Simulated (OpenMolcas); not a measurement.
Pt2+ with 6 ligands (cyanide (C-bound)) in octahedral coordination (Oh) at 2.32 Å. A charge of +0.667 e stands 2.6 Å behind each ligand. Ligand basis ANO-RCC-VDZP.
```
Pt    0.0000    0.0000    0.0000
C     2.3200    0.0000    0.0000
N     3.4800    0.0000    0.0000
C     0.0000    2.3200    0.0000
N     0.0000    3.4800    0.0000
C    -2.3200    0.0000    0.0000
N    -3.4800    0.0000    0.0000
C     0.0000   -2.3200    0.0000
N     0.0000   -3.4800    0.0000
C     0.0000    0.0000    2.3200
N     0.0000    0.0000    3.4800
C     0.0000    0.0000   -2.3200
N     0.0000    0.0000   -3.4800
```

| Item | Value |
| --- | --- |
| Program | OpenMolcas 26.06 |
| Method | SS-CASPT2, IPEA 0.25 Eh, imaginary shift 0.1 Eh (closed shells correlated: 5s 5p and the ligand valence shells) |
| Basis | ANO-RCC-VTZP [8s7p5d3f1g] |
| Scalar Hamiltonian | DKH2, point nucleus |
| Active space | 8 electrons in 5 orbitals (5d) |
| State averaging | 2S+1 = 3 even, 10 roots; 2S+1 = 1 even, 15 roots |
| Spin-orbit coupling | state interaction with AMFI integrals over the reference wave functions |

Q: What is the spin-free ground state (labels of O, the rotations of Oh)?

A: 3A2, 1-fold in its orbital part; it has the highest spin that d8 allows.

Q: Where is the first state of the same spin?

A: 3T2 at 28500 cm-1 above the ground state.

Q: What are the lowest two levels with spin-orbit coupling?

A: A 3-fold level, then a 2-fold level 5390 cm-1 above it. Their leading multiplicities are 3 (99 %) and 1 (94 %).

Q: What is χT at 300 K, and how does it compare with the textbook value?

A: The lowest level has 2S+1 = 3, for which the spin-only value is χT = S(S+1) / 2 = 1.000 cm3 K/mol (g = 2). The computed 1.386 at 300 K differs by +0.386, through orbital momentum, spin-orbit coupling and any other state in reach.

Q: Which ligand-field parameters describe the states?

A: A least-squares ligand-field fit to the states below 45000 cm-1, each weighted by its degeneracy and with a free common offset, gives 10Dq = 28859 cm-1, B = 514 cm-1 and C = 1338 cm-1 (C/B = 2.60), with an rms deviation of 401 cm-1. 

Roots that are degenerate in the reference are averaged as groups; the widest CASPT2 spread within a group is 110 cm-1 (the 3-fold group of multiplicity 1 near 34600 cm-1 above the lowest state of its run). Shifts and gaps below about the spread of the groups concerned are not significant. Over all roots computed the reference weight is 0.54 to 0.55; a low but even weight reflects the number of correlated electrons. Real 4d8 and 5d8 ions are as a rule square planar and diamagnetic. The least metal-like active orbital is 82 % on the metal (Löwdin) and no ligand orbital is active, so the numbers are rough. Ligand-to-metal charge-transfer states are missing. With cyanide B can be far above the real value. With no ligand orbital active B as a rule stays too high, so bands that hang on it stand too high and its fall with covalency is understated. With one d shell and no ligand orbital active, 10Dq can be off by a tenth or more. No π* orbital is active, which lowers the field, and the bond length is a model value, so 10Dq can be off either way by tens of per cent, and charge-transfer states below the high d-d states are missing. The distance lies 6 % over the 2.18 Å that this model takes as the normal distance (a Shannon-type radius plus a fixed donor radius); by an R⁻⁵ law this alone changes a d-shell field by about -27 %. No measured value stands beside these numbers; the geometry is a model, was not optimised and need not be the one that this ion takes.

The OpenMolcas run behind this (13 atoms in its input) needed 6.8 min on one thread of Arm Neoverse V2. Launch command: `OMP_NUM_THREADS=1 MOLCAS_MEM=2457 MOLCAS_PROJECT=a pymolcas a.inp > a.log`. The host was shared with other jobs, which can slow a run.
